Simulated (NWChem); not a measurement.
Molecule: CH6BF2N; SMILES of its parts CB(F)F.N

```xyz
11

B      0.1670    -0.1078     0.0000
F      0.8696     0.2146     1.1491
F      0.8696     0.2146    -1.1491
C     -0.5299    -1.5457     0.0000
H      0.2529    -2.3214     0.0000
H     -1.1523    -1.7250    -0.8928
H     -1.1523    -1.7250     0.8928
N     -1.0456     1.0688     0.0000
H     -1.6339     0.9952    -0.8300
H     -0.5973     1.9869     0.0000
H     -1.6339     0.9952     0.8300
```
Atoms are numbered in this order, from 1.

All runs: NWChem. The geometry was optimised at PBE0/def2-SVP. GIAO values for the isolated, static molecule; σ is the absolute isotropic shielding.

Question: Estimate the computed values for PBE0/def2-SVP. Quantities: σ B1 (ppm); σ F2 (ppm); σ C4 (ppm); σ H5 (rotor mean) (ppm); σ N8 (ppm); σ H9 (rotor mean) (ppm).

Answer: 
```
Item                     Result
-----------------------  ------
σ B1 (ppm)                106.7
σ F2 (ppm)                348.9
σ C4 (ppm)                192.5
σ H5 (rotor mean) (ppm)   31.76
σ N8 (ppm)                216.9
σ H9 (rotor mean) (ppm)   29.39
```
